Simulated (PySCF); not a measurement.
## Computed structure and properties of [Hf(CO3)]2+

System: [Hf(CO3)]2+ (singlet); start: displaced along the imaginary mode (Cs). Method: PySCF 2.14.0, RKS PBE0, Hf def2-SVP with ECP60, O def2-SVP, C def2-SVP; non-relativistic Hamiltonian with scalar-relativistic core potentials where named; density fitting; no spin-orbit coupling.

Input of the relaxation:

```python
mol = gto.M(atom='''
Hf    -0.01593     0.00000    -0.56199
O      1.11760    -0.00000     1.09634
O     -1.06700     0.00000     0.80156
C      0.25000    -0.00000     1.87195
O     -0.05890    -0.00000     3.02018''',
    basis={'Hf': 'def2-SVP', 'O': 'def2-SVP', 'C': 'def2-SVP'},
    ecp={'Hf': 'def2-SVP'},
    charge=2, spin=0)
mf = dft.RKS(mol, xc='PBE0')
mf.grids.atom_grid = (50, 194)
mf = mf.density_fit()  # fitting sets: Hf def2-universal-JKFIT, O def2-universal-JKFIT, C def2-universal-JKFIT
mf.conv_tol = 1e-08; mf.max_cycle = 55
mf.kernel(dm0)  # dm0: converged density of the start geometry
# quasi-Newton relaxation in Cartesian coordinates to a largest gradient under 0.00045 Eh/bohr, steps kept in the point group
```

Run from Python with OMP_NUM_THREADS=2; the lines above give its settings. Where DIIS fails, smearing, a level shift and second-order steps follow.
It took 39 s on 2 threads of Intel(R) Xeon(R) 6975P-C (Granite Rapids) (shared host), from the converged density of the start.

Course of the relaxation:

```json
{"step": "0", "energy above end (eV)": "2.6451", "largest force component within the symmetry (eV/Å)": "12.656"}
{"step": "1", "energy above end (eV)": "1.9414", "largest force component within the symmetry (eV/Å)": "5.237"}
{"step": "2", "energy above end (eV)": "1.7926", "largest force component within the symmetry (eV/Å)": "3.210"}
{"step": "3", "energy above end (eV)": "1.5857", "largest force component within the symmetry (eV/Å)": "2.518"}
{"step": "4", "energy above end (eV)": "1.0941", "largest force component within the symmetry (eV/Å)": "7.016"}
{"step": "5", "energy above end (eV)": "0.6504", "largest force component within the symmetry (eV/Å)": "3.531"}
{"step": "6", "energy above end (eV)": "0.4295", "largest force component within the symmetry (eV/Å)": "1.291"}
{"step": "7", "energy above end (eV)": "0.3780", "largest force component within the symmetry (eV/Å)": "1.069"}
{"step": "19", "energy above end (eV)": "0.0032", "largest force component within the symmetry (eV/Å)": "0.483"}
{"step": "20", "energy above end (eV)": "0.0016", "largest force component within the symmetry (eV/Å)": "0.362"}
{"step": "21", "energy above end (eV)": "0.0008", "largest force component within the symmetry (eV/Å)": "0.122"}
{"step": "22", "energy above end (eV)": "0.0004", "largest force component within the symmetry (eV/Å)": "0.091"}
{"step": "23", "energy above end (eV)": "0.0001", "largest force component within the symmetry (eV/Å)": "0.048"}
{"step": "24", "energy above end (eV)": "0.0000", "largest force component within the symmetry (eV/Å)": "0.022"}
```
(The steps between are left out.)

Relaxed geometry (Cs):

```xyz
5

Hf   -0.0280    0.0000   -0.7091
O     0.5872    0.0000    1.3046
O    -1.6999    0.0000   -0.5085
C     0.6462    0.0000    2.5091
O     0.7203    0.0000    3.6319
```

```tsv
contact	Å
Hf1–O3 (CO3)	1.684
```

On relaxing from the template, bonds within or between ligands changed, so the formula names the start rather than the bonding at the end.

On the finer grid (75, 302):

- HOMO: -20.95 eV
- LUMO: -14.69 eV
- Dipole about the centre of mass: 4.71 D
- Set of Mulliken populations of Hf1 outside the core potential: s 2.14, p 6.10, d 1.89, f 0.13
- D3(BJ) dispersion energy (not in the energies): -0.089 eV

| atom | Mulliken (e) | Löwdin (e) | spin (e) |
| --- | --- | --- | --- |
| Hf1 | 1.74 | 1.40 | 0.00 |
| O2 | -0.36 | -0.04 | 0.00 |
| O3 | -0.06 | 0.08 | 0.00 |
| C4 | 0.54 | 0.35 | 0.00 |
| O5 | 0.14 | 0.22 | 0.00 |

On the grid (50, 194), as all that follows. Harmonic modes: a minimum; lowest 82 cm⁻¹ (negative: unstable), highest 2554 cm⁻¹, zero-point energy 0.435 eV.

Rigid scan of CO3 along the line from its metal:

| distance to the donors' midpoint (Å) | energy (eV) |
| --- | --- |
| 0.93 | 1.471 |
| 1.03 | 0.640 |
| 1.13 | 0.155 |
| 1.23 | 0.000 |
| 1.33 | 0.139 |
| 1.43 | 0.529 |
| 1.53 | 1.123 |
| 1.68 | 2.288 |

One start shape was tried, so this needn't be the lowest isomer.
